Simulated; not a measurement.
Values are calculated unless marked as measured or tabulated.
Mt, configuration [Rn] 5f14 6d7 7s2 (a chosen configuration; the ground configuration is not known). Level of theory: scalar-relativistic Kohn-Sham, r2SCAN, spin-unpolarised, spherical densities, finite nucleus; meta-GGA in the generalised Kohn-Sham scheme; Fermi nuclear charge, rms radius 6.02 fm (estimated from 0.836 A^(1/3) + 0.57 fm); hard spherical wall at 2 bohr (a radial shooting solver on a logarithmic mesh with Libxc functionals).

Local quantities along the radius. ELF = 1/(1 + alpha^2) is the electron localisation function; alpha = (tau - tau_W)/tau_unif compares the Pauli kinetic energy density with that of the uniform gas; 4 pi r^2 rho is in e/bohr. tau is taken from the large components.

| r (bohr) | ELF | alpha | 4 pi r^2 rho |
|---|---|---|---|
| 0.001165 | 1.000 | 0.02079 | 67.08 |
| 0.001529 | 0.999 | 0.02683 | 86.35 |
| 0.001992 | 0.999 | 0.03592 | 107.5 |
| 0.002593 | 0.997 | 0.05073 | 129.5 |
| 0.003377 | 0.994 | 0.07655 | 149.7 |
| 0.004432 | 0.984 | 0.1271 | 164.7 |
| 0.005771 | 0.951 | 0.2272 | 169.6 |
| 0.007515 | 0.839 | 0.4383 | 163.7 |
| 0.009786 | 0.583 | 0.8452 | 151.0 |
| 0.01274 | 0.361 | 1.330 | 143.0 |
| 0.01673 | 0.371 | 1.302 | 154.3 |
| 0.02178 | 0.579 | 0.8525 | 187.5 |
| 0.02836 | 0.741 | 0.5911 | 221.0 |
| 0.03693 | 0.708 | 0.6417 | 221.6 |
| 0.04847 | 0.450 | 1.105 | 190.0 |
| 0.06311 | 0.367 | 1.314 | 182.4 |
| 0.08218 | 0.613 | 0.7938 | 216.1 |
| 0.107 | 0.677 | 0.6911 | 215.4 |
| 0.1405 | 0.383 | 1.269 | 161.3 |
| 0.1829 | 0.453 | 1.100 | 158.6 |
| 0.2382 | 0.703 | 0.6500 | 171.1 |
| 0.3101 | 0.517 | 0.9667 | 112.0 |
| 0.407 | 0.319 | 1.460 | 69.41 |
| 0.53 | 0.622 | 0.7802 | 70.36 |
| 0.6901 | 0.551 | 0.9022 | 54.09 |
| 0.8987 | 0.435 | 1.140 | 35.25 |
| 1.18 | 0.555 | 0.8954 | 27.26 |
| 1.536 | 0.731 | 0.6060 | 16.63 |

On this mesh the ELF has minima near r = 0.015, 0.055, 0.16, 0.41, 0.90 bohr, which separate the shells, and maxima near 0.032 (0.75), 0.094 (0.69), 0.24 (0.70), 0.60 (0.62), 1.5 (0.73).

Cost: the run behind this took 0.21 s of wall time on one thread of Intel Xeon Platinum 8488C. The host was shared with other jobs, which can slow a run.
